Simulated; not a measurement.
Consider the formal exchange of groups at a C–Sn bond: `[CH3][SnH2][SiH2]Cl` + `CC(C)[O][AlH2]` → `CC(C)(C)[O][AlH2]` + `Cl[SiH2][SnH3]`.

Gas-phase electronic energies from the program, PBE0-D4/def2-TZVP geometries. CBS: MP2 limit from def2 TZ/QZ plus the TZ coupled-cluster correction, frozen cores. DFT in def2-TZVPP. B3LYP here is the variant with VWN-RPA as its local correlation; programs differ in this. def2 core potentials past Kr. For Sn outer-core shells are correlated without core-valence functions, which leaves a few kJ/mol of doubt a bond. One conformer a species, not always the lowest.

**Question.** Is it downhill or uphill in electronic energy at CCSD(T)/CBS, and by how much? (An estimate is asked.)

**Answer.** Computed: Uphill: ΔE = +14.0 kJ/mol.

**Question.** What do these levels give: r2SCAN-D4, B3LYP-D4, B2PLYP, r2SCAN, PBE0, B3LYP, HF/def2-TZVPP, MP2/def2-TZVPP, SCS-MP2/def2-TZVPP, CCSD(T)/def2-TZVPP, MP2/def2-QZVPP, HF/CBS(def2)? (Estimate.)

**Answer.** The program gave: r2SCAN-D4 10.1, B3LYP-D4 12.9, B2PLYP 15.2, r2SCAN 11.0, PBE0 13.8, B3LYP 17.8, HF/def2-TZVPP 11.6, MP2/def2-TZVPP 12.9, SCS-MP2/def2-TZVPP 12.6, CCSD(T)/def2-TZVPP 9.7, MP2/def2-QZVPP 15.5, HF/CBS(def2) 12.0 kJ/mol.

Largest T1 diagnostic among the species: 0.012.

The D4 term adds −4.9 kJ/mol with B3LYP and −2.6 kJ/mol with PBE0; it sums over pairs of atoms, weighted by their polarisabilities, and B3LYP, whose exchange is more repulsive, gets the larger term.

Wall times of runs on species here (8 to 17 atoms): PBE0-D4/def2-TZVPP single point (4 runs), 3.8 to 11 s each on 2 to 4 threads, plus one NVIDIA H100 GPU for one of the runs; PBE0-D4/def2-TZVP vibrational analysis (2 runs), 2.3 to 4.1 min each on 2 to 4 threads. The processor was Arm Neoverse V1 (where recorded). Some hosts and some GPUs were shared with other jobs. The program was a development build.
